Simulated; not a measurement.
Two isomers of C3H7FGe: A = `C[C]1(F)[CH2][GeH2]1`, B = `C/[C]([GeH3])=C\F`.

Program: an electronic-structure code. Geometries: PBE0-D4/def2-TZVP. ΔE: electronic, gas phase. CCSD(T)/CBS is the MP2 limit (def2-TZVPP, def2-QZVPP) plus CCSD(T) − MP2 in def2-TZVPP, frozen cores. Functionals use def2-TZVPP. B3LYP here is the variant with VWN-RPA as its local correlation; programs differ in this. For Ge outer-core shells are correlated without core-valence functions, which leaves a few kJ/mol of doubt a bond. Scalar relativity is left out up to krypton.

Question: Which is lower in electronic energy at CCSD(T)/CBS, and by how much? (Best estimate.)

Answer: The calculation gave: B, by 54.6 kJ/mol.

Question: Give E(B) − E(A) in kJ/mol with HF/def2-TZVPP, B2PLYP, CCSD/def2-TZVPP, B3LYP-D4, B3LYP, ωB97M-V, CCSD(T)/def2-TZVPP. (Best estimate.)

Answer: the program gave: HF/def2-TZVPP -95.3, B2PLYP -65.1, CCSD/def2-TZVPP -65.1, B3LYP-D4 -68.2, B3LYP -68.5, ωB97M-V -58.3, CCSD(T)/def2-TZVPP -62.4. None reverses the order clearly.

Largest T1 diagnostic: 0.012.

In def2-TZVPP, CCSD(T) changes the Hartree–Fock value by +32.9 kJ/mol (the triples alone add +2.7 kJ/mol) and MP2 changes it by +41.1 kJ/mol.

Wall times of runs on species here (12 atoms): PBE0-D4/def2-TZVPP single point (2 runs), 4 s each; B97M-V/def2-TZVPP single point, 13 s; PBE0-D4/def2-TZVP relaxation (2 runs), 44 to 83 s each; CCSD(T)/def2-TZVPP single point (2 runs), 6.5 min each. They ran on 4 threads of Arm Neoverse V1 (where recorded). Some hosts were shared with other jobs. The program was a development build.
